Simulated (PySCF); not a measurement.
C$_{2}$H$_{2}$Cl, doublet, geometry from GFN2-xTB.

PySCF was given this input:
```python
from pyscf import gto, scf, dft
import numpy

mol = gto.Mole()
mol.atom = '''
    C     0.10210539    0.67520826    0.00485216
    C     1.34731481    1.04507097    0.01187153
    Cl   -0.73486159   -0.75123729   -0.00767688
    H     2.19266263    0.35806744    0.01041576
    H     1.60346329    2.09129104    0.01974902
'''
mol.basis = 'def2-tzvpd'
mol.spin = 1
mol.verbose = 4
mol.build()
print('smallest overlap eigenvalue', numpy.linalg.eigvalsh(mol.intor('int1e_ovlp'))[0])

mf = dft.UKS(mol)
mf.xc = 'm062x'
mf = mf.density_fit(auxbasis='def2-universal-jkfit')
mf.kernel()
```

Problem. Predict the HOMO energy from DF-M062X/def2-TZVPD (PySCF).

Solution. -8.14 eV

Problem. Predict the total energy from DF-M062X/def2-TZVPD.

Solution. -537.4975 Eh

Problem. Estimate the number of basis functions that DF-M062X/def2-TZVPD returns for this input.

Solution. 138

These values belong to the state on which the SCF converged, which isn't shown to be the lowest.

Problem. Roughly what does it cost on one core?

Solution. about 25 core-seconds (a rough figure).
